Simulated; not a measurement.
Reactions of CH8O2Si2 (`OC[SiH2][SiH2]O`).

Program: an electronic-structure code. Geometries: PBE0-D4/def2-TZVP. ΔE: electronic, gas phase. CCSD(T)/CBS is the MP2 limit (def2-TZVPP, def2-QZVPP) plus CCSD(T) − MP2 in def2-TZVPP, frozen cores. This one scheme is used for every species, atoms too. Open shells (•) are unrestricted, without spin–orbit coupling. Spin–orbit coupling would lower the free atoms: a little for C, O, Si. Bonds to Se are less sure, by a few kJ/mol each and by 10 to 20 or more in all where they break to atoms, as the def2 sets lack core-valence functions. Scalar relativity is left out up to krypton. One conformer a species, not always the lowest.

**Question.** Order these by ΔE at CCSD(T)/CBS, lowest first. (Best estimate.)
A. `OC[SiH2][SiH2]O` + H₂O → `O[SiH2][SiH2]O` + CH₃OH
B. `OC[SiH2][SiH2]O` + H₂ → `C[SiH2][SiH2]O` + H₂O
C. `OC[SiH2][SiH2]O` + H₂ → `O[SiH2][SiH3]` + CH₃OH
D. `OC[SiH2][SiH2]O` + H₂Se → `OC[SiH2][SeH]` + `O[SiH3]`
E. `OC[SiH2][SiH2]O` → C• + 8 H• + 2 O• + 2 Si•
F. `OC[SiH2][SiH2]O` + `[SiH2]1[SiH2][SiH2]1` → `OC[SiH]1[SiH2][SiH2]1` + `O[SiH2][SiH3]`
G. `OC[SiH2][SiH2]O` + NH₃ → `N[SiH2]CO` + `O[SiH3]`
H. `OC[SiH2][SiH2]O` + `BN` → `BN[SiH2]CO` + `O[SiH3]`

**Answer.** B (-138.2 kJ/mol), A (-96.0 kJ/mol), D (-72.2 kJ/mol), G (-58.8 kJ/mol), H (-49.5 kJ/mol), C (-39.0 kJ/mol), F (-0.4 kJ/mol), E (+4468.9 kJ/mol).

Largest T1 diagnostic: 0.015, for `[SiH2]1[SiH2][SiH2]1`.

Wall times of runs on species here (2 to 13 atoms): PBE0-D4/def2-TZVPP single point (16 runs), 0.05 to 7.5 s each; PBE0-D4/def2-TZVP vibrational analysis (15 runs), 0.15 s to 5.9 min each. They ran on 2 to 4 threads of various AMD EPYC and Arm Neoverse processors (where recorded). Some hosts were shared, so the times are rough. The program was a development build.
